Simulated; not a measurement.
All-electron atom: Rf VI in [Rn] 5f13 (the NIST ground configuration). Method: Dirac Kohn-Sham, LDA (Slater exchange, Perdew-Wang correlation), spin-unpolarised, spherical densities, finite nucleus; open shells fill j = l - 1/2 first; Fermi nuclear charge, rms radius 5.95 fm (estimated from 0.836 A^(1/3) + 0.57 fm); computed with a radial shooting solver on a logarithmic mesh with Libxc functionals.

Spin-orbit splittings of the eigenvalues, e(l+1/2) - e(l-1/2), with zeta = 2 splitting/(2l+1) and mean radii in bohr:

[
 {"shell": "2p", "occ.": "6", "splitting (eV)": "7184", "zeta (eV)": "4789", "<r> j=l-1/2": "0.03663", "<r> j=l+1/2": "0.04864"},
 {"shell": "3p", "occ.": "6", "splitting (eV)": "1707", "zeta (eV)": "1138", "<r> j=l-1/2": "0.1130", "<r> j=l+1/2": "0.1345"},
 {"shell": "3d", "occ.": "10", "splitting (eV)": "317.4", "zeta (eV)": "127.0", "<r> j=l-1/2": "0.1151", "<r> j=l+1/2": "0.1211"},
 {"shell": "4p", "occ.": "6", "splitting (eV)": "471.8", "zeta (eV)": "314.5", "<r> j=l-1/2": "0.2576", "<r> j=l+1/2": "0.2979"},
 {"shell": "4d", "occ.": "10", "splitting (eV)": "81.65", "zeta (eV)": "32.66", "<r> j=l-1/2": "0.2905", "<r> j=l+1/2": "0.3017"},
 {"shell": "4f", "occ.": "14", "splitting (eV)": "23.21", "zeta (eV)": "6.632", "<r> j=l-1/2": "0.2827", "<r> j=l+1/2": "0.2880"},
 {"shell": "5p", "occ.": "6", "splitting (eV)": "127.4", "zeta (eV)": "84.95", "<r> j=l-1/2": "0.5383", "<r> j=l+1/2": "0.6215"},
 {"shell": "5d", "occ.": "10", "splitting (eV)": "18.67", "zeta (eV)": "7.468", "<r> j=l-1/2": "0.6713", "<r> j=l+1/2": "0.6987"},
 {"shell": "5f", "occ.": "13", "splitting (eV)": "3.156", "zeta (eV)": "0.9017", "<r> j=l-1/2": "0.8970", "<r> j=l+1/2": "0.9205"},
 {"shell": "6p", "occ.": "6", "splitting (eV)": "22.65", "zeta (eV)": "15.10", "<r> j=l-1/2": "1.224", "<r> j=l+1/2": "1.448"}
]

Time and hardware: the calculation behind this needed 0.24 s of wall time on one thread (processor not recorded).
